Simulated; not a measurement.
Consider the formal exchange of groups at the Sn–O bond: `[SiH3][O][Sn][O][SiH3]` + `F/C=C/Br` → `[F][Sn][O][SiH3]` + `[SiH3]O/C=C\Br`.

Program: an electronic-structure code. Geometries: PBE0-D4/def2-TZVP. ΔE: electronic, gas phase. CCSD(T)/CBS is the MP2 limit (def2-TZVPP, def2-QZVPP) plus CCSD(T) − MP2 in def2-TZVPP, frozen cores. Double bonds are as drawn, so ΔE can hold a change between cis and trans. DFT in def2-TZVPP. def2 core potentials past Kr. For Br, Sn outer-core shells are correlated without core-valence functions, which leaves a few kJ/mol of doubt a bond. Scalar relativity is left out up to krypton. Each species was taken in one conformer, which may not be the lowest.

`[SiH3][O][Sn][O][SiH3]`:

Z-matrix (Å, degrees):
```
Si
O 1 1.633
H 1 1.490 2 111.2
H 1 1.488 2 110.7 3 -120.6
H 1 1.488 2 109.5 3 119.6
Sn 2 1.972 1 147.5 3 28.0
O 6 1.972 2 98.4 1 9.8
Si 7 1.633 6 148.4 2 10.1
H 8 1.488 7 109.5 6 146.6
H 8 1.488 7 110.7 6 -93.6
H 8 1.490 7 111.2 6 27.0
```

`F/C=C/Br`:

```xyz
6

F    -1.449    1.135   -0.052
C    -0.266    0.601    0.252
C     0.120   -0.538   -0.291
Br    1.777   -1.297    0.127
H     0.305    1.190    0.960
H    -0.487   -1.090   -0.995
```

`[F][Sn][O][SiH3]`:

```xyz
7

F     1.941   -1.390    1.080
Sn    0.355   -2.393    0.570
O    -0.627   -0.843   -0.123
Si   -0.448    0.775   -0.328
H    -0.249    1.462    0.976
H     0.710    1.079   -1.210
H    -1.682    1.310   -0.963
```

`[SiH3]O/C=C\Br`:

Z-matrix (Å, degrees):
```
Si
O 1 1.658
H 1 1.478 2 105.9
H 1 1.484 2 110.4 3 120.0
H 1 1.487 2 109.1 3 -120.0
C 2 1.343 1 125.6 3 161.4
C 6 1.326 2 123.9 1 163.1
H 6 1.090 2 117.1 1 -18.2
Br 7 1.870 6 123.2 2 -1.2
H 7 1.079 6 121.4 2 178.4
```

| level | ΔE (kJ/mol) |
| --- | --- |
| PBE-D4 | -40.2 |
| HF/def2-TZVPP | -35.9 |
| MP2/def2-TZVPP | -37.2 |
| CCSD(T)/def2-TZVPP | -32.9 |

Problem. What does CCSD(T)/CBS give? (An estimate is asked.)

Solution. The program gave: -36.3 kJ/mol. The listed levels differ from it by -3.9, 0.4, -0.9, 3.4 kJ/mol.

Largest T1 diagnostic among the species: 0.016.

The D4 term adds +5.7 kJ/mol with B3LYP and +3.3 kJ/mol with PBE0; it sums over pairs of atoms, weighted by their polarisabilities, and B3LYP, whose exchange is more repulsive, gets the larger term.

B3LYP here is the variant with VWN-RPA as its local correlation; programs differ in this.

CCSD(T)/CBS has its own doubt, a few kJ/mol and more with outer-core shells, so smaller differences from it don't rank the levels.

Wall times of runs on species here (6 to 11 atoms): PBE-D4/def2-TZVPP single point (4 runs), 1.6 to 12 s each on 2 to 4 threads, plus one NVIDIA H100 GPU for one of the runs; MP2/def2-QZVPP single point (3 runs), 9.5 to 23 s each on 2 to 4 threads, plus one NVIDIA H100 GPU for one of the runs; CCSD(T)/def2-TZVPP single point (4 runs), 11 s to 1.8 min each on 2 to 4 threads, plus one NVIDIA H100 GPU for 2 of the runs; PBE0-D4/def2-TZVP vibrational analysis (2 runs), 92 s to 1.8 min each on 2 threads, plus one NVIDIA H100 GPU for one of the runs. They ran on various AMD EPYC, Arm Neoverse and Intel Xeon processors (where recorded). Some hosts and some GPUs were shared, so the times are rough. The program was a development build.
